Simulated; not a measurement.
Problem. These are the eigenvalues of the occupied orbitals of an atom or ion with whole-number occupations (Ry). All-electron calculation, Dirac Kohn-Sham, PBEsol, spin-unpolarised, spherical densities, finite nucleus; Fermi nuclear charge, rms radius of each element as measured or else 0.836 A^(1/3) + 0.57 fm. Program: a radial shooting solver on a logarithmic mesh with Libxc functionals.

1s1/2: -8497.589
2s1/2: -1587.623
2p1/2: -1532.719
2p3/2: -1251.609
3s1/2: -401.1366
3p1/2: -375.7743
3p3/2: -311.0152
3d3/2: -270.1695
3d5/2: -257.0209
4s1/2: -102.5422
4p1/2: -91.04380
4p3/2: -74.15482
4d3/2: -55.65737
4d5/2: -52.54948
4f5/2: -28.23632
4f7/2: -27.42673
5s1/2: -23.17177
5p1/2: -18.69546
5p3/2: -14.69588
5d3/2: -8.11119
5d5/2: -7.51873
6s1/2: -4.03056
6p1/2: -2.73431
6p3/2: -2.07499
5f5/2: -0.79958
7s1/2: -0.72999

Which element is it, and in what charge state? The configuration may be excited. Open shells, if any, fill j = l - 1/2 first.

Solution. Z = 92, uranium, charge +1: U+ in [Rn] 5f3 7s2. The list shows which subshells hold electrons but not how many an open one holds; the 1s level, -4248.8 hartree, gives Z - s = 92.2 by -(Z - s)^2/2, which with screening and relativity narrows Z to a few neighbours, and the depths of the outer levels then fix element, charge and occupations together.

Timing: the run behind this took 0.22 s of wall time on one thread (processor not recorded).
